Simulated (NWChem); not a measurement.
```csv
,SMILES,formula,geometry optimised at
A,[SiH3]CN[SiH3],CH9NSi2,PBE0/def2-SVP
B,Br[Se]F,SeBrF,PBE0/def2-SVP
C,C1C(Cl)=CC1,C4H5Cl,B3LYP/6-31G* (spherical d)
D,[SiH3]B(Cl)Cl,BSiH3Cl2,PBE0/def2-SVP
```

Q: Rank by dipole moment, lowest first, as NWChem gives it at PBE/aug-cc-pVDZ. Flexible species stand in one conformer each, which need not be the lowest.

A: D (0.38 D), A (0.69 D), B (1.28 D), C (1.79 D)
